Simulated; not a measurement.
The numbers below are computed, except where a source is named.
Initial-state core-level shifts of neutral uranium when its valence configuration changes from [Rn] 5f3 6d1 7s2. Level of theory: Dirac Kohn-Sham, PBEsol, spin-unpolarised, spherical densities, point nucleus; open shells are shared between the two j in proportion to 2j + 1 (a radial shooting solver on a logarithmic mesh with Libxc functionals). Shifts are changes of the shell-averaged eigenvalues in eV (positive: less bound).

[
 {"valence": "5f3.5 6d0.5 7s2", "2p": "+1.929", "3s": "+2.080", "4d": "+2.058", "4f": "+2.072"},
 {"valence": "5f3 6d1 7s1 7p1", "2p": "-1.339", "3s": "-1.333", "4d": "-1.335", "4f": "-1.335"},
 {"valence": "5f4 6d1 7s1", "2p": "+3.962", "3s": "+4.212", "4d": "+4.180", "4f": "+4.204"},
 {"valence": "5f2.5 6d1.5 7s2", "2p": "-2.118", "3s": "-2.293", "4d": "-2.263", "4f": "-2.279"},
 {"valence": "5f4 7s2", "2p": "+3.573", "3s": "+3.847", "4d": "+3.813", "4f": "+3.839"},
 {"valence": "5f1 6d3 7s2", "2p": "-9.245", "3s": "-10.068", "4d": "-9.886", "4f": "-9.968"},
 {"valence": "5f3 7s2 7p1", "2p": "-2.390", "3s": "-2.364", "4d": "-2.364", "4f": "-2.361"},
 {"valence": "5f3 6d1 7s1.5 7p0.5", "2p": "-0.686", "3s": "-0.683", "4d": "-0.684", "4f": "-0.684"},
 {"valence": "5f3 6d2 7s1", "2p": "+0.789", "3s": "+0.774", "4d": "+0.774", "4f": "+0.772"}
]

Run times: 10 timed runs behind this needed 0.29 to 0.49 s of wall time each (median 0.32 s), on one thread (processor not recorded).
